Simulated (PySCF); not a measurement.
# How methods differ on the ionisation energy of Rn

Rn [Rn] (1S) → Rn⁺ [Xe] 4f14 5d10 6s2 6p5 (2P), as a difference of total energies. Computed with PySCF 2.14 in aug-cc-pVQZ-PP with ECP60MDF (7s7p5d3f2g, 92 functions), with a scalar-relativistic core potential. Correlated levels: valence: 5s2 5p6 5d10 frozen. The calculations carry no spin-orbit coupling.

```json
{"method": "UHF", "ionisation energy (eV)": "10.748", "difference from reference (eV)": "0.000"}
{"method": "MP2 (valence)", "ionisation energy (eV)": "11.639", "difference from reference (eV)": "+0.891"}
{"method": "SCS-MP2 (valence)", "ionisation energy (eV)": "11.596", "difference from reference (eV)": "+0.848"}
{"method": "CCSD (valence)", "ionisation energy (eV)": "11.591", "difference from reference (eV)": "+0.843"}
{"method": "CCSD(T) (valence)", "ionisation energy (eV)": "11.642", "difference from reference (eV)": "+0.894"}
```

Reference: 10.748 eV (measured; NIST Atomic Spectra Database, ionization energies).

The reference lies between the lowest fine-structure levels, while these numbers refer to the centres of the terms.

Errors of the correlated levels include the incompleteness of this basis and the frozen core.
